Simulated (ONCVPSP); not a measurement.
Pseudopotential generation for Fr: ONCV, PBE, scalar-relativistic.

ONCVPSP 4.0.1 input, shortened (lines: element, Z, core and valence counts, functional; n l f; lmax; l rc ep ncon nbas qcut; lloc lpopt rc5 dvloc0; l nproj debl; icmod fcfact rcfact), PBE, scalar-relativistic:

```
  Fr 87.00   13    4        4      upf
    1    0    2.00
    2    0    2.00
    2    1    6.00
    3    0    2.00
    3    1    6.00
    3    2   10.00
    4    0    2.00
    4    1    6.00
    4    2   10.00
    4    3   14.00
    5    0    2.00
    5    1    6.00
    5    2   10.00
    6    0    2.00
    6    1    6.00
    7    0    0.50
    7    1    0.50
    2
    0    2.60    0.00    3    6    5.40
    1    3.05    0.00    5    8    4.50
    2    2.85    0.07    3    6    3.90
    4    5    2.20    3.00
    0    2    1.60
    1    2    1.30
    2    2    2.60
    3    4.00    1.05
```

In the d channel the program set the typed energies aside and used 0.050, 2.650 Ha.

Poles of the logarithmic derivatives, all-electron (AE) and pseudo (PS). s: poles at -0.8, 3.2 (AE) and -0.8, 3.1 (PS) Ha. p: poles at -0.2, 2.6 (AE) and -0.2, 2.5 (PS) Ha. d: poles at 1.0, 4.6 (AE) and 1.0, 4.4 (PS) Ha. Test radii: s 2.63, p 3.09, d 2.90 bohr.

- Cutoffs needed: 9.0 Ha and 11 Ha (the cutoffs (Ha) at which the residual kinetic energy of the hardest occupied pseudo-wave falls to 1 and 0.1 mHa per electron)
- Ghost test: no bound ghost flagged; no localised positive-energy state flagged
- Largest excitation error: -1.2 meV (all-electron minus pseudo) for 6s2 6p6 6d0.5 7s0.5 7p0, out of 4 test configurations
- rms error of d²Exc/dni dnj: 3.45 mHa without and 1.89 mHa with the model core

Timing: the ONCVPSP run behind this needed 4.2 s (wall time) on one thread (processor not recorded).
